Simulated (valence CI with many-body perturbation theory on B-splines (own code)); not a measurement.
Mt76+: fill in the table

Calculated by valence CI with perturbative core correlation (CI+MBPT): five valence electrons over a frozen Dirac-Fock core [Ar] 3d10, a basis of 11 s, 11 p, 10 d, 8 f, 5 g, 2 h functions for each j, with the one-electron correlation potential Σ1 (screened to all orders), the two-electron term Σ2, the three-electron term Σ3, Breit, model QED; selected single and double excitations, second order for the rest, scaled by the run's own slope (own B-spline code, finite nucleus).

The last digits are not significant, and no measured levels were compared; by estimate large intervals hold to a few tenths of a per cent, small ones and those within an open d or f shell to about a per cent. Among the levels kept, up to 2200 cm⁻¹ of a level comes from second order outside the variational space, and about a tenth of that is noise between levels of different J, which matters for small intervals.

| Level | E (eV) |
| --- | --- |
| (4s^2 4p1/2^2 4p3/2) J=3/2 | 0.0 |
| (4s^2 4p1/2^2 4d3/2) J=3/2 | 286.6 |
| (4s^2 4p1/2^2 4d5/2) J=5/2 | ? |
| (4s^2 4p1/2^2 4f5/2) J=5/2 | 754.6 |
| (4s^2 4p1/2 4p3/2^2) J=3/2 | 796.6 |
| (4s^2 4p1/2 4p3/2^2) J=5/2 | 805.7 |
| (4s^2 4p1/2^2 4f7/2) J=7/2 | ? |
| (4s^2 4p1/2 4p3/2^2) J=1/2 | 817.2 |
| (4s 4p1/2^2 4p3/2^2) J=5/2 | 1001.0 |
| (4s 4p1/2^2 4p3/2^2) J=1/2 | ? |
| (4s 4p1/2^2 4p3/2^2) J=3/2 | ? |
| (4s^2 4p1/2 4p3/2 4d3/2) J=5/2 [a] | 1080.8 |
| (4s^2 4p1/2 4p3/2 4d3/2) J=3/2 [a] | 1082.7 |
| (4s^2 4p1/2 4p3/2 4d3/2) J=1/2 [a] | 1082.7 |
| (4s^2 4p1/2 4p3/2 4d3/2) J=7/2 | 1090.2 |
| (4s^2 4p1/2 4p3/2 4d3/2) J=5/2 [b] | ? |
| (4s^2 4p1/2 4p3/2 4d3/2) J=3/2 [b] | 1120.6 |
| (4s^2 4p1/2 4p3/2 4d3/2) J=1/2 [b] | ? |
| (4s^2 4p1/2 4p3/2 4d5/2) J=7/2 [a] | 1229.2 |
| (4s^2 4p1/2 4p3/2 4d5/2) J=9/2 | 1239.2 |

Levels are named by their leading jj configuration (3d3/2^4 stands for four electrons in 3d with j = 3/2), which in mixed levels can hold well under half, so a name can repeat and another be missing. Letters in brackets count levels of one name in rising energy.

(1) The levels stand in rising order. What does the calculation give for the missing energies?

Results:

(1) (4s^2 4p1/2^2 4d5/2) J=5/2 448.7; (4s^2 4p1/2^2 4f7/2) J=7/2 806.9; (4s 4p1/2^2 4p3/2^2) J=1/2 1027.5; (4s 4p1/2^2 4p3/2^2) J=3/2 1029.0; (4s^2 4p1/2 4p3/2 4d3/2) J=5/2 [b] 1116.2; (4s^2 4p1/2 4p3/2 4d3/2) J=1/2 [b] 1121.8.

The calculation behind this took 8.8 min (wall time) on one thread of Arm Neoverse N1. The host was shared with other jobs.
